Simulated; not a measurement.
Reactions of `C[SiH](O)N[SiH](O)F`.

Calculated with an electronic-structure code (gas phase, PBE0-D4/def2-TZVP geometries, no zero-point term in ΔE). CCSD(T)/CBS is the MP2 limit (def2-TZVPP, def2-QZVPP) plus CCSD(T) − MP2 in def2-TZVPP, frozen cores. This one scheme is used for every species. Open shells (•) are unrestricted, without spin–orbit coupling. Each species was taken in one conformer, which may not be the lowest.

Question: Order these by ΔE at CCSD(T)/CBS, lowest first. (Estimate.)
A. `C[Si@H](O)N[Si@@H](O)F` + H₂ → `C[SiH](O)N[SiH2]O` + H–F
B. `C[Si@H](O)N[Si@@H](O)F` → `[CH2]` (triplet) + `O[SiH2]N[SiH](O)F`
C. `C[Si@H](O)N[Si@@H](O)F` → `C[SiH](N)O` + `O[Si]F`
D. `C[Si@H](O)N[Si@@H](O)F` + `O[SiH](O)O` → `C[SiH](O)O[SiH](O)O` + `N[SiH](O)F`
E. `C[Si@H](O)N[Si@@H](O)F` → `CN([SiH2]O)[SiH](O)F`
F. `C[Si@H](O)N[Si@@H](O)F` + `O[SiH2]F` → `O[SiH](F)O[SiH2]F` + `C[SiH](N)O`
G. `C[Si@H](O)N[Si@@H](O)F` + `CO[Si](O)(F)F` → `CO[SiH](C)O` + `O[SiH](F)N[Si](O)(F)F`
H. `C[Si@H](O)N[Si@@H](O)F` → `[NH][SiH](O)F`• + `C[SiH]O`•

Answer: D (-56.5 kJ/mol), F (-45.2 kJ/mol), G (+2.1 kJ/mol), E (+100.9 kJ/mol), A (+146.5 kJ/mol), C (+230.0 kJ/mol), B (+491.9 kJ/mol), H (+531.3 kJ/mol).

Largest T1 diagnostic: 0.015, for `O[Si]F`.

Wall-clock times of runs on species here: PBE0-D4/def2-TZVP vibrational analysis (12 runs), 0.15 s to 3.2 min each. They ran on 2 to 4 threads of various AMD EPYC and Arm Neoverse processors (where recorded). Some shared hosts; development build.
